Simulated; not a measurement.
Computed with an electronic-structure code on PBE0-D4/def2-TZVP structures; ΔE is electronic, products minus reactants. CCSD(T)/CBS is the MP2 limit (def2-TZVPP, def2-QZVPP) plus CCSD(T) − MP2 in def2-TZVPP, frozen cores. This one scheme is used for every species. Functionals use def2-TZVPP. HSE06 is defined as in plane-wave codes.

`C#CBF` + CH₃NH₂ → `C#CNC` + `BF`  (substitution at a C–B bond)

```csv
level,ΔE (kcal/mol),difference from CCSD(T)/CBS
LDA (SPW92),18.3,-5.2
BLYP-D4,21.1,-2.4
B97M-V,24.0,0.5
r2SCANh-D4,21.8,-1.7
r2SCAN0-D4,21.4,-2.1
HSE06-D4,20.6,-2.9
BHLYP-D4,21.1,-2.4
PBE,21.0,-2.5
BLYP,22.0,-1.5
PBE0,20.9,-2.6
RPA@PBE/def2-TZVPP,22.7,-0.8
HF/def2-SVP,19.6,-3.9
CCSD/def2-SVP,20.4,-3.1
MP2/def2-QZVPP,23.0,-0.5
HF/CBS(def2),21.8,-1.7
MP2/CBS(def2),23.1,-0.4
CCSD(T)/CBS,23.5,0
```

Largest T1 diagnostic among the species: 0.015.

Leaving LDA and LC-ωPBE aside and taking each functional with its dispersion term where it has one, the values spread over 3.5 kcal/mol, from PBE0-D4 to B97M-V. LDA lies −2.7 kcal/mol from PBE without D4. In def2-TZVPP, CCSD(T) changes the Hartree–Fock value by +1.5 kcal/mol (the triples alone add +0.1 kcal/mol) and MP2 changes it by +1.0 kcal/mol. At CCSD(T), def2-SVP lies −3.0 kcal/mol from the extrapolated value and def2-TZVPP −0.3 kcal/mol.

CCSD(T)/CBS has its own doubt, a few kJ/mol and more with outer-core shells, so smaller differences from it don't rank the levels.

Wall-clock times of runs on species here (4 to 9 atoms): CCSD(T)/def2-SVP single point (4 runs), 0.2 to 2.5 s each; BHLYP-D4/def2-TZVPP single point (4 runs), 0.35 to 2.1 s each; CCSD(T)/def2-QZVPP single point, 4.8 s; PBE0-D4/def2-TZVP vibrational analysis (4 runs), 2.1 to 85 s each. They ran on 2 threads (processor not recorded). The program was a development build.
